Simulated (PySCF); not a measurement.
## The 25-electron isoelectronic series, non-relativistic

All values are computed (PySCF 2.14, energy differences of UHF-based or UKS calculations, no spin-orbit coupling). Each ion has its own even-tempered basis scaled to its charge (16s10p7d4f3g for the first); frozen: [Ne]. Ionisation energies in eV.

| ion | configuration | UHF | LDA | PBE | PBE0 | r2SCAN | MP2 (outer shells) | NIST (with spin-orbit, Breit and QED) |
| --- | --- | --- | --- | --- | --- | --- | --- | --- |
| No⁷⁷⁺ | [Ar] 3d7 (4F) | 10274.4 | 10271.7 | 10273.8 | 10274.6 | 10277.4 | 10275.2 | 10270 ± 120 (t) |
| Rf⁷⁹⁺ | [Ar] 3d7 (4F) | 10781.2 | 10778.3 | 10780.5 | 10781.2 | 10784.2 | 10782.0 | 10780 ± 140 (t) |
| Sg⁸¹⁺ | [Ar] 3d7 (4F) | 11300.0 | 11296.9 | 11299.2 | 11300.0 | 11303.0 | 11300.7 | 11300 ± 160 (t) |
| Ds⁸⁵⁺ | [Ar] 3d7 (4F) | 12373.9 | 12370.6 | 12373.0 | 12373.8 | 12377.0 | 12374.7 | 12380 ± 220 (t) |

(1) Interpolate the row of Hs⁸³⁺.

Each ion has its own basis, which adds noise of up to about 0.1 % along the series.

NIST values marked (s) are semi-empirical, (t) theoretical. Open shells are high-spin determinants of the terms that Hund's rules give; for the heavier ions, far from LS coupling, these are not the ground levels.

All relativistic terms are absent from the calculated values; where these lie close to NIST, scalar and spin-orbit shifts of opposite sign can cancel.

## Answers

(1) configuration [Ar] 3d7 (4F); UHF 11830.9; LDA 11827.7; PBE 11830.1; PBE0 11830.9; r2SCAN 11834.0; MP2 (outer shells) 11831.7; NIST (with spin-orbit, Breit and QED) 11830 ± 190 (t).
